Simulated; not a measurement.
## Strength of the C–H bond: C2H3Cl2Si → C2H2Cl2Si + H

Species: C2H3Cl2Si `[H]/[C]=C\[SiH](Cl)Cl`, doublet; C2H2Cl2Si `C#C[SiH](Cl)Cl`, singlet; H atom, doublet. 

Shapes, held fixed at every level: PBE0-D4/def2-TZVP. Flexible molecules stand in one conformer, not always the lowest. Programs: an electronic-structure code. Electronic energies: no zero-point or thermal term.

(1) Estimate ΔE of this reaction.

## Answers

(1) B2PLYP/def2-TZVPP gives ΔE = +151.9 kJ/mol; the levels span +151.9 to +183.2. A fragment pairs its electrons up again, so this isn't a typical strength of such a bond. The median of the levels is +167.8. No measured value is set beside it here. Spin contamination: C2H3Cl2Si (⟨S²⟩ up to 0.92). Open shells run unrestricted unless RO is named. Core time is wall time times threads, on shared x86 and Arm servers, and rough.

```json
{"level": "HF/def2-TZVPP", "kind": "Hartree–Fock", "ΔE (kJ/mol)": "+159.2", "core time (sum over the molecules)": "–"}
{"level": "r2SCAN-D4/def2-TZVPP", "kind": "meta-GGA", "ΔE (kJ/mol)": "+183.2", "core time (sum over the molecules)": "49 s"}
{"level": "B3LYP-D4/def2-TZVPP", "kind": "global hybrid", "ΔE (kJ/mol)": "+171.2", "core time (sum over the molecules)": "50 s"}
{"level": "PBE0-D4/def2-TZVPP", "kind": "global hybrid", "ΔE (kJ/mol)": "+177.1", "core time (sum over the molecules)": "40 s"}
{"level": "wB97M-V/def2-TZVPP", "kind": "range-separated hybrid", "ΔE (kJ/mol)": "+160.9", "core time (sum over the molecules)": "1.8 min"}
{"level": "wB97X-V/def2-TZVPP", "kind": "range-separated hybrid", "ΔE (kJ/mol)": "+167.8", "core time (sum over the molecules)": "86 s"}
{"level": "B2PLYP/def2-TZVPP", "kind": "double hybrid", "ΔE (kJ/mol)": "+151.9", "core time (sum over the molecules)": "51 s"}
```

Run times: 22 timed runs behind this (inputs of 7 to 11 atoms) took 2.1 s to 4.8 min of wall time each (median 13 s), on 2 to 4 threads of AMD EPYC 7R13 or Intel Xeon Platinum 8488C (where recorded), plus one NVIDIA H100 GPU for one of the runs. Of these: PBE0-D4/def2-TZVPP single point (3 runs, 7 to 10 atoms), 2.1 to 12 s each on 2 to 4 threads; PBE0-D4/def2-TZVP vibrational analysis (7 atoms), 4.8 min on 2 threads. The times give a sense of scale, and aren't a controlled comparison. Some hosts and some GPUs were shared with other jobs. The program was a development build.
